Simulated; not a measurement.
A made-up structure of CH3NSSi, closed shell:

```
7
angstrom
N -0.5890 0.7785 1.8496
C -0.0210 0.4330 0.8743
Si 0.9131 -0.3675 -0.4985
S -0.6416 -0.3856 -2.0084
H -0.7963 0.4139 2.7664
H 1.7434 0.8440 -0.8035
H 0.2665 1.4364 1.0589
```

It is relaxed with PBE-D4/def2-SVP and then PBE0-D4/def2-TZVP. Atoms count as bonded within 1.22 times the sum of their covalent radii (H–H: 0.88 Å). The end point is not checked to be a true minimum.

Does its bonding change? (A judgement: the text doesn't fix the answer.)

The calculation gives: No: no bond forms or breaks.

Where it ends: The first stage lowers the energy by 4.45 eV in 15 steps. It ends as CH₃NSSi ([NH][CH][SiH][S]):
N1  (-0.687, 0.659, 1.936)
C2  (0.249, 1.023, 1.163)
Si3  (0.539, 0.201, -0.507)
S4  (-0.589, -1.251, -1.127)
H5  (-1.223, -0.111, 1.520)
H6  (1.690, 0.789, -1.242)
H7  (0.896, 1.842, 1.497)
(Å)

Labels in which every atom is bracketed show which atoms are joined, not bond orders.

For scale, one of the runs: PBE0-D4/def2-TZVP relaxation, 154 basis functions, launched by `dft run in.yaml --threads 2 --pin off --events-out ev --progress --plain --max-ram 4352MiB`. Hardware: 2 CPU threads of an Arm Neoverse V1, shared host. Wall time about 29 s.
